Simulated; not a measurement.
Reaction (formal exchange of groups at the Si–H bond): `[SiH]N([SiH3])[SiH3]` + `FC1=CCC1(F)F` → `F[Si]N([SiH3])[SiH3]` + `FC1(F)C=CC1`

Program: an electronic-structure code. Geometries: PBE0-D4/def2-TZVP. ΔE: electronic, gas phase. CCSD(T)/CBS is the MP2 limit (def2-TZVPP, def2-QZVPP) plus CCSD(T) − MP2 in def2-TZVPP, frozen cores. This one scheme is used for every species. DFT in def2-TZVPP. HSE06 is defined as in plane-wave codes. One conformer a species, not always the lowest.

Q: Is it downhill or uphill in electronic energy at CCSD(T)/CBS, and by how much? (An estimate is asked.)

A: the program gave: Downhill: ΔE = -2.77 eV.

Q: What do these levels give: PBE-D4, HSE06-D4, ωB97M-V, B2PLYP, PBE-QIDH, r2SCAN, MP2/def2-SVP, CCSD(T)/def2-SVP, HF/def2-TZVPP, SCS-MP2/def2-TZVPP, MP2/CBS(def2), CCSD/CBS(def2)? (Best estimate.)

A: The calculation gave: PBE-D4 -2.52, HSE06-D4 -2.57, ωB97M-V -2.73, B2PLYP -2.74, PBE-QIDH -2.68, r2SCAN -2.67, MP2/def2-SVP -2.58, CCSD(T)/def2-SVP -2.47, HF/def2-TZVPP -2.73, SCS-MP2/def2-TZVPP -2.76, MP2/CBS(def2) -2.88, CCSD/CBS(def2) -2.79 eV.

Q: What do rigid-rotor, harmonic-oscillator terms from PBE0-D4/def2-TZVP frequencies (298.15 K, 1 bar) make of the CCSD(T)/CBS value? (An estimate is asked.)

A: Computed: ΔZPE = +0.07 eV, ΔH = -2.69 eV, ΔS = 5 J/(mol·K), ΔG = -2.71 eV.

Largest T1 diagnostic among the species: 0.014.

From PBE to PBE0 (25 % exact exchange), in def2-TZVPP and without D4, ΔE moves by −0.05 eV. At CCSD(T), def2-SVP lies +0.30 eV from the extrapolated value and def2-TZVPP +0.09 eV.

Wall-clock times of runs on species here (10 to 11 atoms): PBE-D4/def2-TZVPP single point (4 runs), 2 to 5.5 s each on 2 to 4 threads; CCSD(T)/def2-TZVPP single point (4 runs), 6 s to 5.6 min each on 2 to 4 threads, plus one NVIDIA H100 GPU for one of the runs. They ran on various AMD EPYC and Arm Neoverse processors (where recorded). Some hosts and some GPUs were shared, and the program was a development build.
